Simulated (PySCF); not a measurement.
C3H11FSi2, SMILES CC([SiH2][SiH2]F)C. Atoms are numbered in the order given.

```xyz
17

C     -1.9816     0.8674    -0.4797
C     -1.3633    -0.5029    -0.7942
C     -1.5885    -1.5022     0.3513
Si     0.4924    -0.3478    -1.2011
Si     1.5737     0.7461     0.5819
F      0.8506     0.2591     1.9767
H     -3.0702     0.7807    -0.3231
H     -1.5561     1.2915     0.4457
H     -1.8187     1.5963    -1.2900
H     -1.8388    -0.8998    -1.7104
H     -1.0807    -1.1688     1.2703
H     -1.2078    -2.5054     0.1022
H     -2.6636    -1.6006     0.5797
H      1.0997    -1.6965    -1.4155
H      0.7091     0.4652    -2.4387
H      1.4208     2.2284     0.5031
H      3.0265     0.4261     0.6904
```
Charge 0, spin multiplicity 1.

Geometry optimised at B3LYP-D3(BJ)/def2-SVP. This is a generated structure with no PubChem entry under its InChIKey; it may be hypothetical. The values are those of a single conformer.

Computed with M06-2X/def2-TZVP (PySCF).

Atomic charges (e):

| atom | meta-Löwdin | Mulliken | IAO |
|---|---|---|---|
| C1 | -0.32 | -0.45 | ? |
| C2 | -0.27 | -0.26 | ? |
| C3 | -0.33 | -0.44 | ? |
| Si4 | 0.36 | 0.12 | 0.46 |
| Si5 | 0.71 | 0.39 | 0.82 |
| F6 | -0.53 | -0.36 | -0.56 |
| H7 | 0.11 | 0.15 | 0.14 |
| H8 | 0.10 | 0.16 | 0.13 |
| H9 | 0.11 | 0.16 | 0.13 |
| H10 | 0.11 | 0.14 | ? |
| H11 | 0.12 | 0.17 | 0.14 |
| H12 | 0.11 | 0.15 | 0.14 |
| H13 | 0.11 | 0.14 | 0.14 |
| H14 | -0.09 | -0.01 | ? |
| H15 | -0.09 | -0.01 | ? |
| H16 | -0.11 | -0.02 | -0.14 |
| H17 | -0.10 | -0.02 | -0.13 |

Q: Some entries are withheld; supply them. (The exact figures need the calculation; the answer reports its results.)

A: 
- C1, IAO: -0.40
- C2, IAO: -0.35
- C3, IAO: -0.41
- H10, IAO: 0.14
- H14, IAO: -0.11
- H15, IAO: -0.11

Computed Mayer and Wiberg (Löwdin basis) orders of the bonds:
| bond | Mayer | Wiberg |
|---|---|---|
| C1–C2 | 0.94 | 1.25 |
| C2–C3 | 0.95 | 1.25 |
| C2–Si4 | 0.96 | 1.06 |
| Si4–Si5 | 0.94 | 1.08 |
| Si5–F6 | 0.99 | 1.64 |
| C1–H7 | 0.97 | 0.90 |
| C1–H8 | 0.96 | 0.90 |
| C1–H9 | 0.97 | 0.90 |
| C2–H10 | 0.93 | 0.80 |
| C3–H11 | 0.95 | 0.89 |
| C3–H12 | 0.97 | 0.90 |
| C3–H13 | 0.97 | 0.90 |
| Si4–H14 | 0.96 | 0.92 |
| Si4–H15 | 0.96 | 0.92 |
| Si5–H16 | 0.94 | 0.95 |
| Si5–H17 | 0.95 | 0.95 |
